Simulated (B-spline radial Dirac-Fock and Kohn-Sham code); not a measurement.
Auger decay of the N6 hole in Ts

System: atomic tennessine, configuration [Rn] 5f14 6d10 7s2 7p5 (predicted ground configuration).

Method: independent-particle rates on relativistic LDA orbitals of the hole state (multipoles up to L = 3, Coulomb Auger matrix elements, transition energies from Dirac-Fock). Computed with a radial finite-basis atomic code. Kinetic energies are configuration averages from the vacuum level; the two-hole energies are estimated from single-hole states.

```csv
transition,kinetic energy (eV),width (meV),share (%)
N6-O1O6,81.76,124,7.6
N6-O1O7,91.11,32.1,2.0
N6-O2O6,208.2,109,6.7
N6-O2O7,216.4,17.3,1.1
N6-O3O4,229.6,24.9,1.5
N6-O4O5,455.3,15.9,1.0
N6-O3O6,496.9,160,9.8
N6-O4O6,684.9,148,9.0
N6-O5O6,722.9,225,13.7
N6-O6P1,884.7,25.9,1.6
N6-O6P2,935.5,26.5,1.6
N6-O6O6,950.4,183,11.1
N6-O6O7,958.9,300,18.3
N6-O6P3,–,33.3,2.0
N6-O6P4,1071.8,24.3,1.5
N6-O6P5,1078.4,34.8,2.1
```

A dash stands for an energy that rests on an unreliable hole state.

The listed channels hold 91 % of the non-radiative rate. Summed by principal shells, of 1.64 eV in all: NOO 84.9 %, NOP 13.8 %, NOQ 1.0 %.
